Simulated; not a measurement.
trans-MoCpI(CO)2(phosphinine) (C₁₂H₁₀IMoO₂P). Total charge 0; singlet. Geometry PBE-D4/def2-SVP, basis def2-TZVP.

Cartesian coordinates in Å:
```
C 0.961 1.128 1.844
C 0.021 2.026 1.206
C 0.770 3.031 0.514
C 2.157 2.749 0.718
C 2.283 1.585 1.538
C 0.182 1.171 -2.129
C -0.938 -1.941 -1.477
C -1.961 -2.878 -1.297
C -2.770 -2.958 -0.149
C -2.620 -2.085 0.941
C -1.668 -1.059 1.010
C 2.178 -0.785 -0.731
I 3.194 1.612 -2.323
Mo 1.175 0.897 -0.436
O -0.454 1.373 -3.085
O 2.770 -1.786 -0.830
P -0.542 -0.748 -0.279
H 0.713 0.280 2.493
H -1.073 1.984 1.282
H 0.360 3.865 -0.067
H 2.990 3.317 0.288
H 3.223 1.131 1.872
H -0.343 -1.939 -2.403
H -2.140 -3.599 -2.112
H -3.549 -3.732 -0.104
H -3.293 -2.213 1.805
H -1.625 -0.426 1.909
```

| run | HOMO (eV) | LUMO (eV) |
| --- | --- | --- |
| A | -4.93 | -2.72 |
| B | -5.14 | -2.96 |
| C | -5.10 | -2.62 |
| D | -5.82 | -1.88 |

In the def2 sets I, Mo take a core potential; there is no spin–orbit coupling. Single mean-field runs in def2-TZVP are fitted with def2-universal-jkfit. No other spin state of charge 0 was run. Another isomer (singlet) lies 0.08 eV lower at PBE0-D4/def2-TZVP; other spin states weren't run for this one.

Problem. The runs used LDA (SPW92), PBE, PBE0, r2SCAN. Estimate which is which.

Solution. A PBE (0 % exact exchange); B LDA (SPW92) (0 % exact exchange); C r2SCAN (0 % exact exchange); D PBE0 (25 % exact exchange). Exact exchange lowers occupied and raises empty levels; among semilocal functionals meta-GGAs tend to open the gap a little, and such runs are hard to tell apart. The gap grows from 2.17 eV (LDA (SPW92)) to 3.94 eV (PBE0). The restricted singlet is unstable towards broken spin symmetry in Hartree–Fock (as tested in another run); at LDA (SPW92)/def2-TZVP, r2SCAN-D4/def2-TZVP, PBE0-D4/def2-TZVP this wasn't settled.

Timing: 4 timed runs behind this (inputs of 27 atoms) took 3.9 to 6 s of wall time each, on one NVIDIA H100 GPU, with 2 threads of AMD EPYC 7R13. Among them: PBE0-D4/def2-TZVP single point, 3.9 s; PBE-D4/def2-TZVP single point, 4.6 s; r2SCAN-D4/def2-TZVP single point, 4.8 s. Launch command: `dft run in.yaml --threads 2 --pin off --events-out ev --progress --plain --max-ram 22528MiB --backend cuda --devices 0, --max-vram 18GiB`. Each time covers all that its run computed. The hosts and some GPUs were shared, and the program was a development build.
